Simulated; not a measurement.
Start from `[NH2][AlH][CH2][SiH2]Cl` and change one atom or group to get `CN[CH2][AlH][NH2]`.

PBE0-D4/def2-TZVP geometries, multiplicity 1. Each molecule was computed in one conformer, which needn't be the lowest.

```
                                          property  `[NH2][AlH][CH2][SiH2]Cl`
               LUMO energy (B3LYP/def2-TZVPP) / eV                      -0.70
  size of the dipole moment (B3LYP/def2-TZVPP) / D                       1.05
               HOMO energy (B3LYP/def2-TZVPP) / eV                      -7.27
size of the dipole moment (ωB97M-V/def2-TZVPP) / D                       1.05
                 HOMO energy (PBE/def2-TZVPP) / eV                      -6.17
    size of the dipole moment (PBE/def2-TZVPP) / D                       0.96
```

Question: What does the change do to each property? (Best estimate.)

Answer: the program gave:
```json
{"property": "LUMO energy (B3LYP/def2-TZVPP) / eV", "`CN[CH2][AlH][NH2]`": "-0.39", "shift": "0.31"}
{"property": "size of the dipole moment (B3LYP/def2-TZVPP) / D", "`CN[CH2][AlH][NH2]`": "0.95", "shift": "-0.10"}
{"property": "HOMO energy (B3LYP/def2-TZVPP) / eV", "`CN[CH2][AlH][NH2]`": "-5.94", "shift": "1.33"}
{"property": "size of the dipole moment (ωB97M-V/def2-TZVPP) / D", "`CN[CH2][AlH][NH2]`": "0.96", "shift": "-0.09"}
{"property": "HOMO energy (PBE/def2-TZVPP) / eV", "`CN[CH2][AlH][NH2]`": "-4.79", "shift": "1.38"}
{"property": "size of the dipole moment (PBE/def2-TZVPP) / D", "`CN[CH2][AlH][NH2]`": "1.04", "shift": "0.08"}
```

With PBE0 the HOMO rises by 1.36 eV and the LUMO rises by 0.30 eV, so the gap narrows by about 1.06 eV. PBE moves the HOMO by 1.38 eV and ωB97M-V by 1.45 eV. Dipoles are sizes alone; their direction can turn.

B3LYP here is the variant with VWN-RPA as its local correlation; programs differ in this.

Positive LUMOs are unbound, so they and the gaps depend on the basis.

Wall-clock times of runs on species here (12 to 14 atoms): PBE0-D4/def2-TZVPP single point (2 runs), 3.1 to 6 s each; wB97M-V/def2-TZVPP single point (2 runs), 11 to 18 s each; PBE0-D4/def2-TZVP relaxation (2 runs), 52 to 61 s each. They ran on 4 threads of Arm Neoverse V1 or Intel Xeon Platinum 8488C. The hosts were shared, so the times are rough. The program was a development build.
